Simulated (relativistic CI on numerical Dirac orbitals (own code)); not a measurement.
# Slater and spin-orbit integrals, Hs¹²⁺

These numbers are calculated, not measured: Dirac-Coulomb-Breit CI, orbitals from a KLI potential per configuration, a model potential for QED, unscaled Slater integrals (own radial code, finite nucleus).

Slater integrals F^k, G^k are unscaled and averaged over j, outside the closed core [Xe] 4f14 5d10; ζ comes from projecting the Hamiltonian with its Breit term on Σ l·s of the shell.

- 5f10.6s2.6p6: F^2(5f,5f) = 137090, F^4(5f,5f) = 91994, F^6(5f,5f) = 68600, ζ(5f) = 11229 cm⁻¹; <r>(5f) = 0.7424, <r^2>(5f) = 0.6342 (bohr units).
- 5f12.6s2.6p4: F^2(5f,5f) = 134800, F^4(5f,5f) = 90304, F^6(5f,5f) = 67265, ζ(5f) = 10516, F^2(6p,6p) = 94092, F^2(5f,6p) = 85460, G^2(5f,6p) = 43224, G^4(5f,6p) = 34699, ζ(6p) = 216850 cm⁻¹; <r>(5f) = 0.7545, <r^2>(5f) = 0.6558, <r>(6p) = 1.139, <r^2>(6p) = 1.445 (bohr units).
- 5f11.6s2.6p5: F^2(5f,5f) = 135940, F^4(5f,5f) = 91150, F^6(5f,5f) = 67933, ζ(5f) = 10872, F^2(5f,6p) = 85858, G^2(5f,6p) = 42952, G^4(5f,6p) = 34585, ζ(6p) = 220480 cm⁻¹; <r>(5f) = 0.7484, <r^2>(5f) = 0.6448, <r>(6p) = 1.132, <r^2>(6p) = 1.429 (bohr units).

Averages of the first 9 configurations, taken without configuration mixing, which lowers the lowest level and can move excited configurations by several eV; other configurations of the list can lie among them:

| Configuration | Parity | States | Average energy above the lowest level (eV) |
| --- | --- | --- | --- |
| 5f10.6s2.6p6 | even | 1001 | 54.8 |
| 5f12.6s2.6p4 | even | 1365 | 34.2 |
| 5f11.6s2.6p5 | even | 2184 | 43.4 |
| 5f12.6p6 | even | 91 | 170.7 |
| 5f12.6s.6p5 | odd | 1092 | 100.3 |
| 5f11.6s.6p6 | odd | 728 | 111.8 |
| 5f11.6s2.6p4.7s | odd | 10920 | 131.8 |
| 5f11.6s.6p5.7s | even | 8736 | 199.7 |
| 5f11.6p6.7s | odd | 728 | 271.8 |

The calculation behind this took 5.6 s of wall time on one thread (processor not recorded).
